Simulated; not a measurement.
Values are calculated unless marked as measured or tabulated.
Excited configurations of Fr3+: one electron is placed in a higher orbital outside [Hg] 6p3. The ground configuration is [Hg] 6p4. Level of theory: scalar-relativistic Kohn-Sham, PBE, spin-unpolarised, spherical densities, finite nucleus; Fermi nuclear charge, rms radius 5.6951 fm (a radial shooting solver on a logarithmic mesh with Libxc functionals). Excitation = E - E(ground); binding = E(ion) - E, where the ion is the core of charge +4; n* = 4/sqrt(2 binding) in atomic units, and the quantum defect is n - n*.

5f: excitation (eV) 20.327; binding (eV) 21.699; quantum defect 1.833; eigenvalue (eV) -16.589
6d: excitation (eV) 17.795; binding (eV) 24.231; quantum defect 3.003; eigenvalue (eV) -20.469
6f: excitation (eV) 29.839; binding (eV) 12.186; quantum defect 1.773; eigenvalue (eV) -10.393
7s: excitation (eV) 18.342; binding (eV) 23.684; quantum defect 3.968; eigenvalue (eV) -20.801
7p: excitation (eV) 23.312; binding (eV) 18.714; quantum defect 3.589; eigenvalue (eV) -16.439
7d: excitation (eV) 28.828; binding (eV) 13.198; quantum defect 2.939; eigenvalue (eV) -11.594
7f: excitation (eV) 33.854; binding (eV) 8.172; quantum defect 1.839; eigenvalue (eV) -7.131

The Delta-SCF ionisation energy is 42.026 eV (NIST Atomic Spectra Database: 39 eV, theoretical). Self-interaction in the functional shifts the binding energies and quantum defects, so they are the method's values and not measured ones. Spin polarisation and multiplet splitting are left out, so open shells lie too high by an amount that depends on their filling. Spin-orbit splitting is averaged out at the scalar-relativistic level.

Beside tabulated values, note that spin-unpolarised runs miss the spin-polarisation part of the exchange energy of open shells, and scalar-relativistic runs lack spin-orbit coupling.

Cost: 9 timed runs behind this took 0.16 to 0.3 s of wall time each (median 0.18 s), on one thread (processor not recorded).
